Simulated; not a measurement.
Reading a saddle point

A first-order saddle point of SiH5O3F, singlet, PBE0-D4/def2-TZVP, with one imaginary mode of 941i cm⁻¹:

Si1  (0.064, -0.085, 0.022)
H2  (0.368, 1.363, -0.755)
O3  (1.126, -0.394, 1.210)
O4  (-1.474, -0.618, -0.035)
O5  (0.730, -0.897, -1.250)
H6  (-0.047, 1.687, 0.068)
F7  (-0.556, 1.413, 1.114)
H8  (1.753, -1.080, 0.965)
H9  (-2.074, -0.183, 0.575)
H10  (0.111, -1.205, -1.914)
(Å)

Computed with an electronic-structure code (basis: def2-TZVPP and def2-QZVPP); correlated methods freeze the cores. Extrapolation: Hartree–Fock as exp(−7.88 √X), correlation as X^−2.97.

Which contacts change along the imaginary mode, and what lies on either side? (A judgement: the text doesn't fix the answer.)

Computed: The step is SiH₄O₃ ([OH][SiH]([OH])[OH]) + HF → SiH₃O₃F ([OH][Si]([OH])([OH])[F]) + H₂, with the molecules in contact on both sides. Shortening one way: Si1–F7, H2–H6; lengthening the same way: Si1–H2, H6–F7.
```csv
pair,one side (Å),saddle (Å),other side (Å)
Si1–F7,3.28,1.96,1.58
H2–H6,1.89,0.98,0.75
Si1–H2,1.49,1.67,3.48
H6–F7,0.93,1.20,4.67
```

Which side is lower, and how far does the saddle lie above each? (Judge from chemistry; the value comes from the calculation.)

Computed: The side with Si1–F7, H2–H6 short is lower by 1.342 eV; the saddle lies 2.677 eV above it and 1.335 eV above the other (CCSD(T) at an estimated basis limit (MP2 extrapolated from triple and quadruple zeta, plus CCSD(T) − MP2 in triple zeta); electronic energies).

No T1 diagnostic of these runs exceeds 0.013.

Labels in which every atom is bracketed show which atoms are joined, not bond orders.

For scale, one of the runs: CCSD(T)/def2-TZVPP, 236 basis functions, launched by `dft run in.yaml --threads 4 --pin off --events-out ev --progress --plain --max-ram 9574MiB`. Hardware: 4 CPU threads of an Arm Neoverse V1, shared host. Wall time 2.6 min; peak host memory 4.7 GiB.
